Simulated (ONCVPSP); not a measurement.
**PBEsol ONCV dataset for gold (Au), scalar-relativistic all-electron reference.**

The input file (ONCVPSP 4.0.1):

```
# ATOM AND REFERENCE CONFIGURATION
# atsym  z   nc   nv     iexc    psfile
  Au 79.00   10    4  -116133      upf
#
#   n    l    f
    1    0    2.00
    2    0    2.00
    2    1    6.00
    3    0    2.00
    3    1    6.00
    3    2   10.00
    4    0    2.00
    4    1    6.00
    4    2   10.00
    4    3   14.00
    5    0    2.00
    5    1    6.00
    5    2   10.00
    6    0    1.00
#
# PSEUDOPOTENTIAL AND OPTIMIZATION
# lmax
    2
#
#   l,   rc,      ep,       ncon, nbas, qcut
    0    1.50    0.00    4    9    6.80
    1    1.75    0.00    4    8    6.80
    2    1.90    0.00    4    8    8.00
#
# LOCAL POTENTIAL
# lloc, lpopt,  rc(5),   dvloc0
    2    5    1.90    0.00
#
# VANDERBILT-KLEINMAN-BYLANDER PROJECTORs
# l, nproj, debl
    0    2    1.90
    1    1    0.90
    2    0    4.00
#
# MODEL CORE CHARGE
# icmod, fcfact, rcfact
    0    0.00    0.00
#
# LOG DERIVATIVE ANALYSIS
# epsh1, epsh2, depsh
   -5.00    5.00    0.04
#
# OUTPUT GRID
# rlmax, drl
    6.00    0.01
#
# TEST CONFIGURATIONS
# ncnf
    4
# nvcnf
#   n    l    f
    4
    5    0    2.00
    5    1    6.00
    5    2   10.00
    6    0    0.00
#
    4
    5    0    2.00
    5    1    6.00
    5    2    9.00
    6    0    0.00
#
    4
    5    0    2.00
    5    1    6.00
    5    2    8.00
    6    0    0.00
#
    4
    5    0    2.00
    5    1    6.00
    5    2    7.00
    6    0    0.00
#
```

Command:

```bash
oncvpsp.x < Au.dat > Au.out
```

The program printed (shortened: citation, most of the input echo, consistency checks and plot data are left out):

```
ONCVPSP  (Optimized Norm-Conservinng Vanderbilt PSeudopotential)
scalar-relativistic version 4.0.1

test_data: rc < rc(lloc) for l = 0.  Not allowed.
test_data: rc < rc(lloc) for l = 1.  Not allowed.
ERROR: test_data found   2 ERROR; stopping
```

The run stopped because the input breaks a rule of the program: no channel may have a smaller radius than the local channel.

The run took about 0.01 s on one core of a shared server CPU.
